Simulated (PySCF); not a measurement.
**MP2, SCS-MP2 and SOS-MP2 from spin components**

System: HAlClF (SMILES [F][AlH][Cl]), singlet, geometry from GFN2-xTB (such geometries of metal compounds can be far from the true shape). Level: PySCF with MP2/cc-pVDZ. Sums are taken with unrounded values, so a last digit can differ.

PySCF was given this input:
```python
from pyscf import gto, scf, mp

mol = gto.M(
    atom='''
Al   -0.524645    0.166186   -0.424850
H    -1.681842   -0.289788   -1.272256
F    -0.270360    1.792390   -0.515309
Cl    0.643263   -1.058949    0.672534
''',
    basis='cc-pvdz',
    charge=0,
    spin=0,
    verbose=4,
    max_memory=1800,
)

mf = scf.RHF(mol)
mf.kernel()

pt = mp.MP2(mf, frozen=11)
pt.kernel()
print('E(MP2) = %.10f' % pt.e_tot)
```

It gave an SCF energy of -801.580065 Eh, a same-spin correlation energy of -0.099591 Eh and an opposite-spin one of -0.283103 Eh.

Q: Work out the MP2, SCS-MP2 (6/5 and 1/3) and SOS-MP2 (1.3 and 0) correlation and total energies.

A: MP2: -0.283103 + (-0.099591) = -0.382694 Eh, total -801.962759 Eh, as the program printed. SCS-MP2: 1.2 × (-0.283103) + (-0.099591)/3 = -0.372920 Eh, total -801.952986 Eh. SOS-MP2: 1.3 × (-0.283103) = -0.368034 Eh, total -801.948099 Eh. Opposite spins carry 74 % of the MP2 correlation; same-spin pairs are already kept apart by exchange.
